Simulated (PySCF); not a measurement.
# ³¹P chemical shifts

How the numbers were obtained: PBE0/pcSseg-1 with gauge-including orbitals, geometry: GFN2-xTB, in PySCF 2.14.0 with density-fitted response routines (averaged over atoms made equivalent by symmetry, fast rotation or ring inversion, no solvent model, single conformer, relativity neglected).

Shieldings were converted by a linear fit to measured shifts: ³¹P: δ = 270.09 − 0.828σ (rms 18.1 ppm, 64 shifts vs H3PO4, solution or neat liquid). A few per cent of atoms miss by over 2 rms, more outside the fitted compound classes.

(1) Give the ³¹P shifts of `CP1(=O)CCSCC1`, `[SiH3]CP1(=S)CCOCC1`, `CO[Si@H]1CC[P@@H](=S)CC1`.

(2) Match the shifts 34.9, 13.2, -248.6 ppm to `CP1(=S)CCOCC1`, `CC(C)(C)C[SiH2]P`, `CO[C@@H]1CCC[P@H]1=S`.

Results:

(1) 
```
                compound                                           environment  δ (ppm)
           CP1(=O)CCSCC1     phosphorus bonded to 3 C, O, in a 6-membered ring      8.6
     [SiH3]CP1(=S)CCOCC1     phosphorus bonded to 3 C, S, in a 6-membered ring     16.6
CO[Si@H]1CC[P@@H](=S)CC1  phosphorus bonded to 2 C, S, H, in a 6-membered ring     15.1
```

(2) 34.9: CO[C@@H]1CCC[P@H]1=S (phosphorus bonded to 2 C, S, H, in a 5-membered ring); 13.2: CP1(=S)CCOCC1 (phosphorus bonded to 3 C, S, in a 6-membered ring); -248.6: CC(C)(C)C[SiH2]P (phosphorus bonded to Si, 2 H).

Run times: 6 timed runs behind this (PBE0/pcSseg-1 NMR shielding; inputs of 19 to 22 atoms) took 33 s to 2.6 min of wall time each (median 61 s), on one thread of various Arm Neoverse processors (where recorded). Some hosts were shared with other jobs.
